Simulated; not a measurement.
Values are calculated unless marked as measured or tabulated.
Problem. All-electron atom: Cn in [Rn] 5f14 6d10 7s2 (a chosen configuration; the ground configuration is not known). Level of theory: Dirac Kohn-Sham, AM05, spin-unpolarised, spherical densities, finite nucleus; Fermi nuclear charge, rms radius 6.07 fm (estimated from 0.836 A^(1/3) + 0.57 fm) (a radial shooting solver on a logarithmic mesh with Libxc functionals). Some entries of the table are withheld. Estimate them.

| orbital | occ. | eigenvalue (eV) | <r> (bohr) |
|---|---|---|---|
| 1s1/2 | 2 | (1) | 0.009832 |
| 2s1/2 | 2 | -38838.82 | 0.04030 |
| 2p1/2 | 2 | -37884.14 | 0.03123 |
| 2p3/2 | 4 | -27056.79 | 0.04462 |
| 3s1/2 | 2 | -10395.12 | 0.1068 |
| 3p1/2 | 2 | -9916.739 | 0.09866 |
| 3p3/2 | 4 | -7300.757 | 0.1225 |
| 3d3/2 | 4 | -6537.650 | 0.1044 |
| 3d5/2 | 6 | -6090.129 | 0.1109 |
| 4s1/2 | 2 | -2960.051 | 0.2293 |
| 4p1/2 | 2 | -2724.036 | 0.2246 |
| 4p3/2 | 4 | -1979.179 | 0.2683 |
| 4d3/2 | 4 | -1608.598 | 0.2596 |
| 4d5/2 | 6 | -1488.216 | 0.2712 |
| 4f5/2 | 6 | -1001.479 | 0.2504 |
| 4f7/2 | 8 | -966.0754 | 0.2558 |
| 5s1/2 | 2 | (2) | 0.4537 |
| 5p1/2 | 2 | -656.4827 | 0.4607 |
| 5p3/2 | 4 | -442.7600 | 0.5468 |
| 5d3/2 | 4 | -287.7452 | (3) |
| 5d5/2 | 6 | -257.5045 | (4) |
| 6s1/2 | 2 | -134.5878 | 0.9306 |
| 6p1/2 | 2 | -96.5047 | (5) |
| 5f5/2 | 6 | -75.0342 | 0.7032 |
| 5f7/2 | 8 | -68.7075 | 0.7204 |
| 6p3/2 | 4 | -52.5025 | (6) |
| 6d3/2 | 4 | (7) | 1.664 |
| 7s1/2 | 2 | -9.3241 | 2.454 |
| 6d5/2 | 6 | (8) | 1.823 |

Solution. 
(1) 1s1/2 eigenvalue (eV): -191208.1
(2) 5s1/2 eigenvalue (eV): -762.4032
(3) 5d3/2 <r> (bohr): 0.5783
(4) 5d5/2 <r> (bohr): 0.6042
(5) 6p1/2 <r> (bohr): 0.9933
(6) 6p3/2 <r> (bohr): 1.232
(7) 6d3/2 eigenvalue (eV): -10.1799
(8) 6d5/2 eigenvalue (eV): -6.9790

Cost: the calculation behind this took 0.23 s (wall time) on one thread (processor not recorded).
